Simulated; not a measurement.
Results of the Gaussian-basis code of the program.

A structure relaxed at PBE0-D4/def2-TZVP, charge 0, multiplicity 1:

Cartesian coordinates in Å:
```
C 0.231 0.862 -2.416
O -0.030 -0.423 -1.891
Si 0.115 -0.864 -0.337
F -0.233 -2.414 -0.305
Se -1.283 0.356 0.940
C -0.409 -0.052 2.646
H 1.293 1.113 -2.334
H -0.047 0.854 -3.471
H -0.354 1.630 -1.901
H 1.496 -0.733 0.190
H -0.706 -1.040 2.990
H 0.672 0.007 2.538
H -0.745 0.704 3.353
```

Q: Give its formula and SMILES.

A: C2H7FOSeSi, `CO[SiH](F)[Se]C`.

Q: Point group (tolerance 0.08 Å, 0.16 Å for H)?

A: C1.

Q: Summarise the bond lengths by kind.

A: 1 × C–O 1.412 Å; 6 × C–H 1.087 to 1.095 Å; 1 × O–Si 1.621 Å; 1 × F–Si 1.589 Å; 1 × Se–Si 2.252 Å; 1 × H–Si 1.484 Å; 1 × C–Se 1.960 Å.

Wall-clock time of a run on this molecule (13 atoms): PBE0-D4/def2-TZVP relaxation, 1.7 min. It ran on one NVIDIA H100 GPU, with 2 threads of AMD EPYC 7R13. The host and GPU were shared, and the program was a development build.
